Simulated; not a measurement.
Relaxation of H9NSi3 (intended: SMILES N[SiH2][SiH2][SiH3]; force-field geometry of the drawing). Method: PBE0-D3(BJ)/def2-TZVP, restricted as run.

Input:
```yaml
crystal:
  periodic: [false, false, false]
  atoms:
    - { symbol: N, position_ang: [2.7183, 0.3924, 0.1956] }
    - { symbol: Si, position_ang: [1.077, 0.5737, -0.4918] }
    - { symbol: Si, position_ang: [-0.349, -0.7187, 0.6384] }
    - { symbol: Si, position_ang: [-2.3923, -0.4768, -0.2265] }
    - { symbol: H, position_ang: [3.3386, 1.0459, -0.3323] }
    - { symbol: H, position_ang: [2.6741, 0.7461, 1.1773] }
    - { symbol: H, position_ang: [0.6506, 1.977, -0.3869] }
    - { symbol: H, position_ang: [1.0874, 0.167, -1.9047] }
    - { symbol: H, position_ang: [0.0692, -2.1239, 0.5286] }
    - { symbol: H, position_ang: [-0.3616, -0.3146, 2.052] }
    - { symbol: H, position_ang: [-3.3404, -1.3242, 0.5117] }
    - { symbol: H, position_ang: [-2.8011, 0.9315, -0.1198] }
    - { symbol: H, position_ang: [-2.3709, -0.8754, -1.6416] }
basis:
  gaussian: { orbitals: def2-TZVP }
hamiltonian:
  xc: pbe0
  dispersion: d3bj
magnetization:
  spin_polarized: false
relax:
  f_tol: 0.004
  max_steps: 150
  escape_saddle: false
```

Output:

```
[...]
the calculation of the forces begins
reference -25259.53428838 eV, -928.2707635707 hartree; 29, 29 occupied and 167, 167 virtual orbitals, 1355 factors
relax step   6: F+E_penalty+E_count = -25259.81283683 eV  Δ(F+E_penalty+E_count) = -1.457e-2 eV  max|allowed force component| = 1.242e-1 eV/Å  Δτ_max = 0.1999 Å  (28 SCF iters, accepted)
these checks for a lower state are left out or cut short: starts, cluster_reference, orbital_swaps, neighbouring_geometries, increment
integrals: 0.13 GiB planned
1355 factors; their error is unknown
mean field: 1.04 GiB planned
mean field -25259.53835492 eV, -928.2709130133 hartree, gradient 1.1e-5 eV, S^2 0.000000; 0 other end points of the search recorded, 0 dependent functions left out
the calculation of the forces begins
reference -25259.53839464 eV, -928.2709144728 hartree; 29, 29 occupied and 167, 167 virtual orbitals, 1355 factors
relax step   7: F+E_penalty+E_count = -25259.81716147 eV  Δ(F+E_penalty+E_count) = -4.325e-3 eV  max|allowed force component| = 6.031e-2 eV/Å  Δτ_max = 0.1185 Å  (27 SCF iters, accepted)
these checks for a lower state are left out or cut short: starts, cluster_reference, orbital_swaps, neighbouring_geometries, increment
integrals: 0.13 GiB planned
1355 factors; their error is unknown
mean field: 1.04 GiB planned
mean field evaluation 64: about -25259.5392 eV, gradient 4.4e-5 eV
mean field -25259.53917153 eV, -928.2709430232 hartree, gradient 9.3e-6 eV, S^2 0.000000; 0 other end points of the search recorded, 0 dependent functions left out
the calculation of the forces begins
reference -25259.53921131 eV, -928.2709444850 hartree; 29, 29 occupied and 167, 167 virtual orbitals, 1355 factors
relax step   8: F+E_penalty+E_count = -25259.81769904 eV  Δ(F+E_penalty+E_count) = -5.376e-4 eV  max|allowed force component| = 3.000e-2 eV/Å  Δτ_max = 0.0466 Å  (29 SCF iters, accepted)
these checks for a lower state are left out or cut short: starts, cluster_reference, orbital_swaps, neighbouring_geometries, increment
integrals: 0.13 GiB planned
1355 factors; their error is unknown
mean field: 1.04 GiB planned
mean field -25259.53926492 eV, -928.2709464552 hartree, gradient 9.3e-6 eV, S^2 0.000000; 0 other end points of the search recorded, 0 dependent functions left out
the calculation of the forces begins
reference -25259.53930476 eV, -928.2709479191 hartree; 29, 29 occupied and 167, 167 virtual orbitals, 1355 factors
relax step   9: F+E_penalty+E_count = -25259.81764485 eV  Δ(F+E_penalty+E_count) = +5.420e-5 eV  max|allowed force component| = 5.598e-2 eV/Å  Δτ_max = 0.0318 Å  (30 SCF iters, rejected (line search))
these checks for a lower state are left out or cut short: starts, cluster_reference, orbital_swaps, neighbouring_geometries, increment
integrals: 0.13 GiB planned
1355 factors; their error is unknown
mean field: 1.04 GiB planned
mean field -25259.53924919 eV, -928.2709458772 hartree, gradient 9.3e-6 eV, S^2 0.000000; 0 other end points of the search recorded, 0 dependent functions left out
the calculation of the forces begins
reference -25259.53928901 eV, -928.2709473405 hartree; 29, 29 occupied and 167, 167 virtual orbitals, 1355 factors
relax step  10: F+E_penalty+E_count = -25259.81775656 eV  Δ(F+E_penalty+E_count) = -5.752e-5 eV  max|allowed force component| = 7.514e-2 eV/Å  Δτ_max = 0.0155 Å  (30 SCF iters, accepted)
these checks for a lower state are left out or cut short: starts, cluster_reference, orbital_swaps, neighbouring_geometries, increment
integrals: 0.13 GiB planned
1355 factors; their error is unknown
mean field: 1.04 GiB planned
mean field -25259.53928936 eV, -928.2709473533 hartree, gradient 9.3e-6 eV, S^2 0.000000; 0 other end points of the search recorded, 0 dependent functions left out
the calculation of the forces begins
reference -25259.53932918 eV, -928.2709488166 hartree; 29, 29 occupied and 167, 167 virtual orbitals, 1355 factors
relax step  11: F+E_penalty+E_count = -25259.81789156 eV  Δ(F+E_penalty+E_count) = -1.350e-4 eV  max|allowed force component| = 6.420e-3 eV/Å  Δτ_max = 0.0081 Å  (31 SCF iters, accepted)
these checks for a lower state are left out or cut short: starts, cluster_reference, orbital_swaps, neighbouring_geometries, increment
integrals: 0.13 GiB planned
1355 factors; their error is unknown
mean field: 1.04 GiB planned
mean field -25259.53932720 eV, -928.2709487440 hartree, gradient 2.3e-5 eV, S^2 0.000000; 0 other end points of the search recorded, 0 dependent functions left out
the calculation of the forces begins
reference -25259.53936703 eV, -928.2709502078 hartree; 29, 29 occupied and 167, 167 virtual orbitals, 1355 factors
relax step  12: F+E_penalty+E_count = -25259.81790950 eV  Δ(F+E_penalty+E_count) = -1.794e-5 eV  max|allowed force component| = 1.114e-3 eV/Å  Δτ_max = 0.0062 Å  (22 SCF iters, accepted)
these checks for a lower state are left out or cut short: starts, cluster_reference, orbital_swaps, neighbouring_geometries, increment
integrals: 0.13 GiB planned
1355 factors; their error is unknown
mean field: 1.04 GiB planned
mean field evaluation 96: about -25259.4409 eV, gradient 1.0e-3 eV
mean field -25259.53938160 eV, -928.2709507431 hartree, gradient 9.3e-6 eV, S^2 0.000000; 0 other end points of the search recorded, 0 dependent functions left out
the calculation of the forces begins
reference -25259.53942146 eV, -928.2709522079 hartree; 29, 29 occupied and 167, 167 virtual orbitals, 1355 factors
relax step  13: F+E_penalty+E_count = -25259.81792722 eV  Δ(F+E_penalty+E_count) = -1.772e-5 eV  max|allowed force component| = 9.504e-3 eV/Å  Δτ_max = 0.0129 Å  (30 SCF iters, accepted)
these checks for a lower state are left out or cut short: starts, cluster_reference, orbital_swaps, neighbouring_geometries, increment
integrals: 0.13 GiB planned
1355 factors; their error is unknown
mean field: 1.04 GiB planned
mean field -25259.53938392 eV, -928.2709508284 hartree, gradient 2.0e-5 eV, S^2 0.000000; 0 other end points of the search recorded, 0 dependent functions left out
the calculation of the forces begins
reference -25259.53942380 eV, -928.2709522939 hartree; 29, 29 occupied and 167, 167 virtual orbitals, 1355 factors
relax step  14: F+E_penalty+E_count = -25259.81793159 eV  Δ(F+E_penalty+E_count) = -4.368e-6 eV  max|allowed force component| = 8.397e-3 eV/Å  Δτ_max = 0.0056 Å  (23 SCF iters, accepted)
these checks for a lower state are left out or cut short: starts, cluster_reference, orbital_swaps, neighbouring_geometries, increment
integrals: 0.13 GiB planned
1355 factors; their error is unknown
mean field: 1.04 GiB planned
mean field -25259.53937869 eV, -928.2709506362 hartree, gradient 2.5e-5 eV, S^2 0.000000; 0 other end points of the search recorded, 0 dependent functions left out
the calculation of the forces begins
reference -25259.53941859 eV, -928.2709521023 hartree; 29, 29 occupied and 167, 167 virtual orbitals, 1355 factors
relax step  15: F+E_penalty+E_count = -25259.81793510 eV  Δ(F+E_penalty+E_count) = -3.508e-6 eV  max|allowed force component| = 3.948e-3 eV/Å  Δτ_max = 0.0066 Å  (23 SCF iters, accepted)
integrals: 0.13 GiB planned
1355 factors; their error is unknown
mean field: 1.04 GiB planned
mean field evaluation 128: about -25259.5394 eV, gradient 1.2e-4 eV
mean field -25259.53937869 eV, -928.2709506362 hartree, gradient 3.0e-5 eV, S^2 0.000000; 1 other end points of the search recorded, 0 dependent functions left out
the calculation of the forces begins
reference -25259.53941859 eV, -928.2709521023 hartree; 29, 29 occupied and 167, 167 virtual orbitals, 1355 factors
Total energy: -25259.81797499 eV, -928.2811888614 hartree
Atom 0 at     2.718136     0.552234     0.200667 Å, force     0.001480    -0.001776     0.003201 eV/Å
Atom 1 at     1.150307     0.659514    -0.506503 Å, force    -0.003948     0.002011    -0.000943 eV/Å
Atom 2 at    -0.336014    -0.726810     0.651666 Å, force    -0.003143     0.002043     0.000669 eV/Å
Atom 3 at    -2.495900    -0.500107    -0.216206 Å, force     0.002180    -0.000869     0.001036 eV/Å
Atom 4 at     3.510747     0.944419    -0.282776 Å, force     0.002979     0.001285     0.000192 eV/Å
Atom 5 at     2.822797     0.651198     1.197609 Å, force    -0.001325     0.000204    -0.003764 eV/Å
Atom 6 at     0.547842     2.030057    -0.539684 Å, force     0.001079    -0.002572    -0.000349 eV/Å
Atom 7 at     1.265258     0.216535    -1.922636 Å, force     0.000168     0.000862     0.000989 eV/Å
Atom 8 at     0.092360    -2.151270     0.566604 Å, force     0.000143    -0.001260    -0.000192 eV/Å
Atom 9 at    -0.357699    -0.342908     2.094219 Å, force     0.000534    -0.000071     0.000011 eV/Å
Atom 10 at    -3.461291    -1.373200     0.504692 Å, force     0.000351     0.000437    -0.000679 eV/Å
Atom 11 at    -2.948829     0.911583    -0.090485 Å, force     0.000047    -0.000577    -0.000095 eV/Å
Atom 12 at    -2.507815    -0.871245    -1.657166 Å, force    -0.000545     0.000281    -0.000077 eV/Å
Dipole moment:     0.271194     0.150009     0.110779 e Å
```

Vibrations at the relaxed geometry, end of the output:

```
Atom 5 at     2.822797     0.651198     1.197609 Å, force    -0.001329     0.000203    -0.003766 eV/Å
Atom 6 at     0.547842     2.030057    -0.539684 Å, force     0.001087    -0.002568    -0.000354 eV/Å
Atom 7 at     1.265258     0.216535    -1.922636 Å, force     0.000170     0.000862     0.000986 eV/Å
Atom 8 at     0.092360    -2.151270     0.566604 Å, force     0.000137    -0.001257    -0.000192 eV/Å
Atom 9 at    -0.357699    -0.342908     2.094219 Å, force     0.000533    -0.000072     0.000007 eV/Å
Atom 10 at    -3.461291    -1.373200     0.504692 Å, force     0.000354     0.000435    -0.000680 eV/Å
Atom 11 at    -2.948829     0.911583    -0.090485 Å, force     0.000050    -0.000575    -0.000093 eV/Å
Atom 12 at    -2.507815    -0.871245    -1.657166 Å, force    -0.000538     0.000279    -0.000076 eV/Å
Dipole moment:     0.271193     0.150010     0.110778 e Å
Vibrations: 38.67 75.12 88.55 154.49 208.23 310.64 380.39 394.09 405.68 455.56 502.86 578.13 667.80 686.07 711.57 797.68 854.73 873.47 907.21 930.36 939.63 943.60 963.44 1582.58 2153.89 2190.33 2207.11 2212.68 2216.12 2224.20 2226.34 3597.61 3690.91 cm⁻¹, zero-point energy 2.304230 eV
```

Outcome: the intended bonds are there; minimum. Another start of this set ends 0.21 kcal/mol lower at this level (same bonds; that end against this one: another conformation, N–Si–Si–Si torsions 54° against 177°; C1). Bonds are judged by distance (1.2 times the sum of covalent radii, 1.32 for bridging hydrogen, 1.5 where pieces are held stiffly; atoms across a flat four-ring of two O, N, S or halogen bridges, and doubly bridged s-block atoms, are not joined).
